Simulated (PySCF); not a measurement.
C₂H₉BN (charge +1).
Z-matrix (Å and degrees, PBE0-D3(BJ)/def2-SVP geometry), rows numbered from 1:
```
C 
B   1  1.5408
C   2  1.5400  1  128.99
N   2  1.5781  1  115.10  3   177.49
H   1  1.1104  2  106.51  3   -90.77
H   1  1.0987  2  112.67  3    24.86
H   1  1.1014  2  115.52  3   151.76
H   3  1.1090  2  106.78  1    67.68
H   3  1.1021  2  110.81  1   -45.23
H   3  1.0993  2  117.20  1  -171.73
H   4  1.0272  2  113.72  1   -24.92
H   4  1.0308  2  108.25  1    92.89
H   4  1.0272  2  113.29  1  -149.77
```

Method: TDDFT PBE0/def2-SVPD, vertical, gas phase, core orbitals frozen in the response in PySCF 2.14.0, density-fitted response routines.

Frontier orbitals with the atoms that hold most of them (Löwdin shares over 4%, at most four atoms; ? is withheld):

| orbital | ε (eV) | atoms |
| --- | --- | --- |
| LUMO+2 | -3.04 | H13 31%, N4 20%, H11 13%, B2 9% |
| LUMO+1 | -4.92 | B2 26%, N4 17%, H12 16%, H11 13% |
| LUMO | -6.01 | ? |
| HOMO | ? | C1 26%, C3 25%, B2 25%, H10 7% |
| HOMO-1 | -15.10 | ? |
| HOMO-2 | -15.50 | C3 28%, C1 23%, H8 11%, H9 10% |
| HOMO-3 | -15.71 | C1 27%, C3 23%, H6 11%, H7 8% |

Q: Which atoms hold the LUMO, and with what shares?

A: B2 (bonded to 2 C and N) 46%; N4 (bonded to B and 3 H) 12%; C3 (bonded to B and 3 H) 12%; C1 (bonded to B and 3 H) 12%. By element: boron 46%, carbon 24%, nitrogen 12%.

Q: Which atoms hold the HOMO-1, and with what shares?

A: C3 (bonded to B and 3 H) 23%; C1 (bonded to B and 3 H) 21%; B2 (bonded to 2 C and N) 13%; N4 (bonded to B and 3 H) 11%. By element: carbon 44%, boron 13%, nitrogen 11%.

Q: What is the HOMO energy, and the HOMO–LUMO gap?

A: ε(HOMO) = -14.51 eV; the gap is 8.50 eV (0.3124 hartree).

Q: How does S1 compare with the orbital gap of 8.50 eV?

A: S1 is at 6.56 eV (f = 0.0007), 1.94 eV below the gap, made of HOMO→LUMO (98%). Without the coupling terms of the response equations the lowest excitation would equal the gap.

Q: Give energy, strength and leading configuration of S1, S2, S5 and S6, and follow the Löwdin shares of the leading atoms from the occupied to the empty orbital.

A: 
- S1 (6.56 eV, f 0.0007), HOMO→LUMO (98%): C1 26% → 12%, C3 25% → 12%, B2 25% → 46%, N4 at most 7% → 12%
- S2 (7.45 eV, f 0.012), HOMO-1→LUMO (98%): C3 23% → 12%, C1 21% → 12%, B2 13% → 46%, N4 11% → 12%
- S5 (8.44 eV, f 0.0031), HOMO→LUMO+1 (86%): C1 26% → at most 13%, C3 25% → at most 13%, B2 25% → 26%, N4 at most 7% → 17%
- S6 (9.03 eV, f 0.039), HOMO-1→LUMO+1 (87%): C3 23% → at most 13%, C1 21% → at most 13%, B2 13% → 26%, N4 11% → 17%

Löwdin shares depend on the basis, the more so with diffuse functions.

The TDDFT PBE0/def2-SVPD run behind this (13 atoms in its input) needed 69 s on one thread (processor not recorded).
